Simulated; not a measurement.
Input:

Input:
```yaml
crystal:
  periodic: [false, false, false]
  atoms:
    - {symbol: Mn, position_ang: [-0.00000000, -0.00000000, -0.91190951]}
    - {symbol: Cl, position_ang: [0.00000000, 0.00000000, 1.34104340]}
basis:
  gaussian:
    orbitals: def2-TZVPD
hamiltonian:
  xc: {name: LC-wPBE}
magnetization: {spin_polarized: true, initial_magnetization: 6}
output: {forces: true}
```

Which total energy does the run end on?

-1610.94007 Eh (LC-wPBE/def2-TZVPD). The basis has 94 functions.

The spin state was set by rule; other spins were not relaxed.
